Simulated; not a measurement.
Reactions of C₂H₈S₂Si (`CS[SiH](C)S`).

Program: an electronic-structure code. Geometries: PBE0-D4/def2-TZVP. ΔE: electronic, gas phase. CCSD(T)/CBS is the MP2 limit (def2-TZVPP, def2-QZVPP) plus CCSD(T) − MP2 in def2-TZVPP, frozen cores. This one scheme is used for every species. Functionals use def2-TZVPP. For Se outer-core shells are correlated without core-valence functions, which leaves a few kJ/mol of doubt a bond. Scalar relativity is left out up to krypton. Each species was taken in one conformer, which may not be the lowest.

```
                                                      reaction  MP2/CBS(def2) (kcal/mol)  r2SCAN-D4 (kcal/mol)  CCSD(T)/CBS(def2) (kcal/mol)
`CS[SiH](C)S` + `ClB(Cl)[SeH]` → `C[Se]B(Cl)Cl` + `C[SiH](S)S`                      -3.9                  -3.4                          -3.6
        `CS[SiH](C)S` + `O[SiH3]` → `C[SiH](S)O[SiH3]` + CH₃SH                     -11.7                 -12.5                         -13.0
  `CS[SiH](C)S` + `CC(=O)CC=O` → `CC(=O)CC(C)=O` + `CS[SiH2]S`                       3.9                   2.8                           3.4
           `CS[SiH](C)S` + `OB(O)F` → `COB(O)F` + `C[SiH](S)S`                      12.7                  10.3                          10.8
            `CS[SiH](C)S` + `NB(N)O` → `COB(N)N` + `CS[SiH2]S`                      26.6                  24.2                          24.6
```

Largest T1 diagnostic: 0.015, for `CC(=O)CC=O`.

Wall-clock times of runs on species here (5 to 15 atoms): PBE0-D4/def2-TZVPP single point (14 runs), 0.35 to 7 s each; CCSD(T)/def2-TZVPP single point (14 runs), 1.4 s to 9.1 min each. They ran on 2 to 8 threads of various AMD EPYC, Arm Neoverse and Intel Xeon processors (where recorded). Some hosts were shared with other jobs. The program was a development build.
